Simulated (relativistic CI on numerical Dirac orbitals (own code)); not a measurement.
Energy levels of Pa²³⁺

Calculated at this level of theory: Dirac-Coulomb-Breit CI, KLI orbitals optimised for each configuration, a model potential for QED, unscaled Slater integrals (own radial code, finite nucleus).

Configuration list (outside the closed core [Kr] 4d10): 4f14 5s2 5p6, 4f14 5s2 5p5 5d, 4f14 5s 5p6 5d, 4f14 5s2 5p5 5f, 4f14 5s 5p6 5f, 4f14 5s2 5p5 5g, 4f14 5s2 5p5 6s, 4f14 5s 5p6 5g, 4f14 5s2 5p5 6p, 4f13 5s2 5p6 5d, 4f14 5s2 5p5 6d, 4f14 5s 5p6 6s, 4f14 5s 5p6 6p, 4f14 5s2 5p5 7s, 4f14 5s2 5p5 6f, 4f14 5s2 5p5 7p, 4f14 5p6 5d2, 4f14 5p5 5d3, 4f14 5p5 5d2 5f, 4f14 5p5 5d2 5g, 4f14 5p5 5d2 6s, 4f14 5p6 5f2, 4f14 5p5 5d 5f2, 4f14 5p5 5f3, 4f14 5p5 5f2 5g, 4f14 5p5 5f2 6s, 4f14 5p6 5g2, 4f14 5p5 5d 5g2, 4f14 5p5 5f 5g2, 4f14 5p5 5g3, 4f14 5p5 5g2 6s. Double excitations out of closed p, d and f shells are left out; levels of such configurations are missing from the list, as are those of other unlisted configurations, and high levels can miss mixing partners. These lack a partner that the ground configuration has and come out too high: 4f14 5s2 5p5 6p, 4f13 5s2 5p6 5d, 4f14 5s2 5p5 6d, 4f14 5s2 5p5 7s, 4f14 5s2 5p5 6f.

| No. | Configuration | Term | J | E (eV) | % | Lifetime (s) |
| --- | --- | --- | --- | --- | --- | --- |
| 1 | 4f14 5s2 5p6 | 1S | 0 | 0.000 | 100 |  |
| 2 | 4f14 5s2 5p5 5d | 3P° | 0 | 93.123 | 100 |  |
| 3 | 4f14 5s2 5p5 5d | 3P° | 1 | 95.793 | 75 | 7.07e-10 |
| 4 | 4f14 5s2 5p5 5d | 3F° | 3 | 97.667 | 58 | 4.34e-02 |
| 5 | 4f14 5s2 5p5 5d | 3D° | 2 | 98.467 | 54 | 8.01e-03 |
| 6 | 4f14 5s2 5p5 5d | 3F° | 4 | 105.726 | 100 | 3.13e-04 |
| 7 | 4f14 5s2 5p5 5d | 1D° | 2 | 107.310 | 48 | 9.08e-05 |
| 8 | 4f14 5s2 5p5 5d | 3D° | 3 | 110.552 | 68 | 9.91e-05 |
| 9 | 4f14 5s2 5p5 5d | 1P° | 1 | 120.736 | 43 | 1.65e-12 |
| 10 | 4f14 5s2 5p5 5d | 3F° | 2 | 156.326 | 72 | 4.73e-07 |
| 11 | 4f14 5s2 5p5 5d | 3P° | 2 | 167.198 | 43 | 4.68e-07 |
| 12 | 4f14 5s2 5p5 5d | 3F° | 3 | 168.507 | 41 | 4.39e-07 |
| 13 | 4f14 5s2 5p5 5d | 1P° | 1 | 168.678 | 57 | 5.34e-13 |
| 14 | 4f14 5s 5p6 5d | 3D | 1 | 219.198 | 50 | 1.00e-11 |
| 15 | 4f14 5s 5p6 5d | 3D | 2 | 222.555 | 47 | 5.18e-12 |
| 16 | 4f14 5s2 5p5 5f | 3D | 3 | 228.863 | 38 | 3.75e-12 |
| 17 | 4f14 5s2 5p5 6s | 3P° | 2 | 229.819 | 100 | 2.11e-08 |
| 18 | 4f14 5s2 5p5 5f | 3G | 4 | 230.975 | 58 | 1.55e-12 |
| 19 | 4f14 5s2 5p5 6s | 1P° | 1 | 231.087 | 65 | 1.34e-12 |
| 20 | 4f14 5s2 5p5 5f | 3G | 5 | 231.722 | 100 | 1.78e-12 |
| 21 | 4f14 5s2 5p5 5f | 1F | 3 | 232.977 | 45 | 1.53e-12 |
| 22 | 4f14 5s2 5p5 5f | 3F | 4 | 235.526 | 68 | 1.72e-12 |
| 23 | 4f14 5s2 5p5 5f | 3F | 2 | 236.027 | 30 | 8.37e-13 |
| 24 | 4f14 5s2 5p5 5f | 3D | 1 | 237.319 | 50 | 6.32e-13 |
| 25 | 4f14 5s2 5p5 5f | 1D | 2 | 237.950 | 50 | 3.42e-12 |
| 26 | 4f14 5s 5p6 5d | 3D | 3 | 242.246 | 66 | 8.65e-13 |
| 27 | 4f14 5s 5p6 5d | 1D | 2 | 244.763 | 54 | 8.63e-13 |
| 28 | 4f14 5s2 5p5 6p | 3P | 1 | 258.991 | 47 | 1.85e-12 |
| 29 | 4f14 5s2 5p5 6p | 3D | 2 | 259.770 | 51 | 1.81e-12 |
| 30 | 4f14 5s2 5p5 6p | 1P | 1 | 282.856 | 55 | 2.02e-12 |

Energies count from the lowest computed level; ° marks odd parity; lifetimes are radiative, by E1, M1, E2, M2, E3 decay to levels of this space only; some are left blank where a channel outside the calculation adds to the decay or the decay crosses a small, uncertain gap.

The mean weight of the leading LS term, summed over parents, in these 30 levels is 61 %, and that of the leading jj configuration (from the same eigenvectors) 87 %, so jj coupling describes them better and the LS labels are nominal.

At this charge energies of transitions that change n are usually good to better than 1 %, and those within a shell (Δn = 0) to a few per cent.

LS names give the leading component of a level, which can be under half, so a name can repeat, a term be missing and a line seem to break the LS rules.

The run behind this took 12 s of wall time on one thread of Arm Neoverse N1. The host was shared with other jobs, which can slow a run.
